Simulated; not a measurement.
disulfane (H2S2), singlet, at a GFN2-xTB geometry.

Here is a job for the program.
Input:
```yaml
crystal:
  periodic: [false, false, false]
  atoms:
    - {symbol: S, position_ang: [-0.89880885, 0.02604772, 0.48959929]}
    - {symbol: S, position_ang: [0.89707958, 0.07839641, -0.48718121]}
    - {symbol: H, position_ang: [-1.52188329, -0.85435140, -0.30564322]}
    - {symbol: H, position_ang: [1.54955162, -0.81675470, 0.26695388]}
basis:
  gaussian:
    orbitals: cc-pVDZ
magnetization: {spin_polarized: false}
correlation: {method: ccsd}
```

Q: What does this run give for the coupled-cluster correlation energy (without the perturbative part), number of basis functions?

A: 
```
Property                                                                 Value
------------------------------------------------------------------  ----------
coupled-cluster correlation energy (without the perturbative part)  -0.3017 Eh
number of basis functions                                                   46
```
